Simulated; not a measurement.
Hs IV, configuration [Rn] 5f14 6d4 7s1. Calculated with a radial shooting solver on a logarithmic mesh with Libxc functionals: Dirac Kohn-Sham, PBE, spin-unpolarised, spherical densities, point nucleus; open shells fill j = l - 1/2 first.

Radial electron density D(r) = 4 pi r^2 rho(r):

r (bohr),D(r) (e/bohr)
0.001001,61.29
0.001367,82.96
0.001853,108.3
0.002511,136.2
0.00343,163.7
0.004649,183.3
0.006351,189.5
0.008607,179.9
0.01176,163.6
0.01594,161.4
0.02177,186.2
0.0295,214.7
0.03999,207.2
0.05463,179.7
0.07404,198.5
0.1011,216.4
0.1371,164.4
0.1873,157.0
0.2538,159.7
0.3467,87.57
0.4699,66.31
0.6369,59.52
0.8701,34.95
1.179,18.61
1.611,8.250
2.183,3.033
2.983,0.7705
4.042,0.09764
5.522,0.003376

D(r) has 5 maxima, at r = 0.00610, 0.0327, 0.0941, 0.223, 0.513 bohr, and minima at 0.0141, 0.0573, 0.162, 0.448 bohr, inside which lie 2.20, 10.59, 30.24, 63.73 electrons.

Time and hardware: the calculation behind this took 0.31 s on one thread (processor not recorded).
